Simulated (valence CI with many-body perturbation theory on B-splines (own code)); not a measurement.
# From CI to CI+MBPT in Cn LXII

Computed by valence CI with perturbative core correlation (CI+MBPT): five valence electrons over a frozen Dirac-Fock core [Kr] 4d10, a basis of 7 s, 7 p, 7 d, 7 f, 4 g, 2 h functions for each j, with the one-electron correlation potential Σ1 (screened to all orders), the two-electron term Σ2, the three-electron term Σ3, Breit, model QED; selected single and double excitations, second order for the rest (own B-spline code, finite nucleus).

The last digits are not significant, and no measured levels were compared; by estimate large intervals hold to a few tenths of a per cent, small ones and those within an open d or f shell to about a per cent. Among the levels kept, up to 450 cm⁻¹ of a level comes from second order outside the variational space, and about a tenth of that is noise between levels of different J, which matters for small intervals. Only levels of the ground parity were solved; by the run's estimate the other parity begins above the list, which can be wrong where configurations are misplaced. The start configuration was taken from a lighter ion of the sequence.

Each rung adds one term. CI alone is the Dirac-Coulomb CI over the frozen core; QED comes last and gives the full result, which names the levels. Energies are above (4f5/2^5) J=5/2 on the same rung, in cm⁻¹.

Levels are named by their leading jj configuration (3d3/2^4 stands for four electrons in 3d with j = 3/2), which in mixed levels can hold well under half, so a name can repeat and another be missing. Letters in brackets count levels of one name in rising energy.

| Level | CI alone |
| --- | --- |
| (4f5/2^4 4f7/2) J=7/2 [a] | 306968 |
| (4f5/2^4 4f7/2) J=5/2 [a] | 320941 |
| (4f5/2^4 4f7/2) J=3/2 [a] | 329247 |
| (4f5/2^4 4f7/2) J=1/2 | 352559 |
| (4f5/2^4 4f7/2) J=15/2 | 368164 |
| (4f5/2^4 4f7/2) J=9/2 [a] | 375275 |
| (4f5/2^4 4f7/2) J=11/2 [a] | 390735 |
| (4f5/2^4 4f7/2) J=13/2 | 401453 |
| (4f5/2^4 4f7/2) J=7/2 [b] | 418215 |
| (4f5/2^4 4f7/2) J=9/2 [b] | 447555 |
| (4f5/2^4 4f7/2) J=5/2 [b] | 461050 |
| (4f5/2^4 4f7/2) J=11/2 [b] | 482592 |
| (4f5/2^4 4f7/2) J=3/2 [b] | 484316 |
| (4f5/2^4 4f7/2) J=7/2 [c] | 600685 |
| (4f5/2^3 4f7/2^2) J=9/2 [a] | 647282 |
| (4f5/2^3 4f7/2^2) J=5/2 [a] | 660359 |

**Question.** What do these energies become with core correlation, Breit and QED?

**Answer.** (4f5/2^4 4f7/2) J=7/2 [a] 305555 (-1414); (4f5/2^4 4f7/2) J=5/2 [a] 319688 (-1252); (4f5/2^4 4f7/2) J=3/2 [a] 328527 (-720); (4f5/2^4 4f7/2) J=1/2 350300 (-2259); (4f5/2^4 4f7/2) J=15/2 353206 (-14958); (4f5/2^4 4f7/2) J=9/2 [a] 367876 (-7399); (4f5/2^4 4f7/2) J=11/2 [a] 380839 (-9896); (4f5/2^4 4f7/2) J=13/2 387584 (-13869); (4f5/2^4 4f7/2) J=7/2 [b] 410879 (-7335); (4f5/2^4 4f7/2) J=9/2 [b] 437229 (-10326); (4f5/2^4 4f7/2) J=5/2 [b] 454978 (-6072); (4f5/2^4 4f7/2) J=11/2 [b] 470382 (-12210); (4f5/2^4 4f7/2) J=3/2 [b] 477427 (-6889); (4f5/2^4 4f7/2) J=7/2 [c] 590961 (-9724); (4f5/2^3 4f7/2^2) J=9/2 [a] 643091 (-4191); (4f5/2^3 4f7/2^2) J=5/2 [a] 657745 (-2614).

**Question.** How does the ionisation energy move along the ladder, and which term matters most?

**Answer.** CI alone 3927.9, + Σ1 3931.9, + Σ2 3947.4, + Σ3 3947.5, + Breit 3944.6, + QED 3945.0 eV. The largest step is Σ2, 15.5 eV.

Time and hardware: the run behind this took 7.5 min on one thread of Intel Xeon Platinum 8488C (Sapphire Rapids). The host was shared, so the time is rough.
